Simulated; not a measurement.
Species: Ra3+. Configuration: [Xe] 4f14 5d10 6s1.75 6p5 7p0.25 (fractional occupations, a model configuration).

Calculated with a radial shooting solver on a logarithmic mesh with Libxc functionals: scalar-relativistic Kohn-Sham, Wu-Cohen GGA, spin-polarised, spherical densities, finite nucleus; open shells are filled with parallel spins first (spin-orbit coupling, left out, can overturn this in heavy ions); Fermi nuclear charge, rms radius 5.7211 fm.

Energy parts (hartree):
| part | energy |
|---|---|
| total | -24959.2338 |
| kinetic | 28822.3789 |
| electron-nucleus | -62665.8979 |
| Hartree | 9318.0901 |
| exchange-correlation | -433.8049 |

Orbitals (lengths in bohr, moments of r in powers of bohr; <r^-3> diverges for s and p1/2):
orbital  occ.  eigenvalue (hartree)       <r^4>   <1/r>      <r>  <r^-3>
1s up       1             -3827.034   2.476e-07   113.5  0.01457       -
1s down     1             -3827.032   2.476e-07   113.5  0.01457       -
2s up       1             -704.2045  0.00003463   26.72  0.06121       -
2s down     1             -704.2036  0.00003463   26.72  0.06121       -
2p up       3             -593.9193  0.00003024   22.83  0.05640   39410
2p down     3             -593.9181  0.00003024   22.83  0.05640   39410
3s up       1             -175.4237    0.001227   9.881   0.1579       -
3s down     1             -175.4225    0.001227   9.880   0.1579       -
3p up       3             -144.4225    0.001420   8.773   0.1611    9394
3p down     3             -144.4213    0.001420   8.773   0.1611    9394
3d up       5             -115.5664    0.001092   8.181   0.1463    1084
3d down     5             -115.5653    0.001092   8.181   0.1463    1084
4s up       1             -43.76736     0.02553   4.293   0.3440       -
4s down     1             -43.76547     0.02553   4.293   0.3440       -
4p up       3             -33.61729     0.03486   3.815   0.3687    2407
4p down     3             -33.61528     0.03486   3.815   0.3687    2407
4d up       5             -22.74619     0.04482   3.443   0.3843   250.5
4d down     5             -22.74397     0.04481   3.443   0.3842   250.6
4f up       7             -10.99621     0.05755   3.087   0.3877   54.34
4f down     7             -10.99386     0.05752   3.087   0.3876   54.34
5s up       1              -9.87353      0.5045   1.893   0.7314       -
5s down     1              -9.86858      0.5040   1.893   0.7314       -
5p up       3              -6.83721      0.8418   1.635   0.8250   528.3
5p down     3              -6.83172      0.8390   1.636   0.8246   528.6
5d up       5              -3.50972       1.943   1.325   0.9934   42.53
5d down     5              -3.50014       1.921   1.327   0.9912   42.71
6s up       1              -2.21649       12.74  0.7953    1.640       -
6s down  0.75              -2.18403       12.68  0.7979    1.637       -
6p up       3              -1.49976       27.37  0.6486    1.975   85.83
6p down     2              -1.46450       27.64  0.6484    1.978   85.90
6d up       0              -0.78274       112.1  0.4571    2.769   4.987
6d down     0              -0.75358       115.6  0.4520    2.794   4.815
7s up       0              -0.75327       271.0  0.3615    3.545       -
7s down     0              -0.73196       267.7  0.3602    3.546       -
7p up    0.25              -0.56643       606.7  0.2929    4.344   18.77

The highest occupied level is 7p up at -15.413 eV. The configuration is held as typed, so some empty levels lie below it. Summed over all electrons, <r^2> = 55.17 bohr^2, which gives a Langevin (diamagnetic) susceptibility term of -43.7 x 10^-6 cm^3/mol. The density falls to 0.001 e/bohr^3 at r = 3.89 bohr. The spin density at the nucleus is 207.9 e/bohr^3 (1s -0.3, 2s 0.5, 3s 0.4, 4s 0.1, 5s 0.1, 6s 207.1). The electron density at the nucleus is 4.844e+06 e/bohr^3 (large components only).

Run time: the calculation behind this needed 0.43 s (wall time) on one thread (processor not recorded).
